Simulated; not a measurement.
Results of a calculation; reference values are marked as such.
Isoelectronic series with 21 electrons, each ion in its NIST ground configuration. Code: a radial shooting solver on a logarithmic mesh with Libxc functionals. Model: Dirac Kohn-Sham, PBE, spin-unpolarised, spherical densities, point nucleus; open shells fill j = l - 1/2 first. Total energies (hartree) and mean radii <r> (bohr) (* marks an orbital that is empty in some or all of the ions):

[
 {"ion": "Sc", "configuration": "[Ar] 3d1 4s2", "E (hartree)": "-764.06334", "3d5/2*": "1.873", "3d3/2": "1.866", "3p3/2": "1.171"},
 {"ion": "Fe5+", "configuration": "[Ar] 3d3", "E (hartree)": "-1265.63051", "3d5/2*": "0.8681", "3d3/2": "0.8657", "3p3/2": "0.8147"},
 {"ion": "Ga10+", "configuration": "[Ar] 3d3", "E (hartree)": "-1903.84054", "3d5/2*": "0.5887", "3d3/2": "0.5866", "3p3/2": "0.6096"},
 {"ion": "Kr15+", "configuration": "[Ar] 3d3", "E (hartree)": "-2680.22763", "3d5/2*": "0.4526", "3d3/2": "0.4504", "3p3/2": "0.4875"},
 {"ion": "Nb20+", "configuration": "[Ar] 3d3", "E (hartree)": "-3597.60202", "3d5/2*": "0.3695", "3d3/2": "0.3671", "3p3/2": "0.4062"},
 {"ion": "Pd25+", "configuration": "[Ar] 3d3", "E (hartree)": "-4659.51687", "3d5/2*": "0.3127", "3d3/2": "0.3102", "3p3/2": "0.3480"},
 {"ion": "Sb30+", "configuration": "[Ar] 3d3", "E (hartree)": "-5870.29593", "3d5/2*": "0.2713", "3d3/2": "0.2685", "3p3/2": "0.3043"},
 {"ion": "Ba35+", "configuration": "[Ar] 3d3", "E (hartree)": "-7235.1308", "3d5/2*": "0.2396", "3d3/2": "0.2367", "3p3/2": "0.2701"},
 {"ion": "Pm40+", "configuration": "[Ar] 3d3", "E (hartree)": "-8760.2249", "3d5/2*": "0.2146", "3d3/2": "0.2114", "3p3/2": "0.2427"},
 {"ion": "Dy45+", "configuration": "[Ar] 3d3", "E (hartree)": "-10452.9882", "3d5/2*": "0.1944", "3d3/2": "0.1909", "3p3/2": "0.2202"},
 {"ion": "Lu50+", "configuration": "[Ar] 3d3", "E (hartree)": "-12322.2990", "3d5/2*": "0.1776", "3d3/2": "0.1739", "3p3/2": "0.2013"},
 {"ion": "Os55+", "configuration": "[Ar] 3d3", "E (hartree)": "-14378.8595", "3d5/2*": "0.1634", "3d3/2": "0.1595", "3p3/2": "0.1853"},
 {"ion": "Tl60+", "configuration": "[Ar] 3d3", "E (hartree)": "-16635.6841", "3d5/2*": "0.1513", "3d3/2": "0.1472", "3p3/2": "0.1715"},
 {"ion": "Rn65+", "configuration": "[Ar] 3d3", "E (hartree)": "-19108.7897", "3d5/2*": "0.1409", "3d3/2": "0.1365", "3p3/2": "0.1595"},
 {"ion": "Pa70+", "configuration": "[Ar] 3d3", "E (hartree)": "-21818.1958", "3d5/2*": "0.1317", "3d3/2": "0.1271", "3p3/2": "0.1489"},
 {"ion": "Cm75+", "configuration": "[Ar] 3d3", "E (hartree)": "-24789.4241", "3d5/2*": "0.1237", "3d3/2": "0.1188", "3p3/2": "0.1395"}
]

Run times: 16 timed runs behind this needed 0.09 to 0.18 s of wall time each (median 0.13 s), on one thread (processor not recorded).
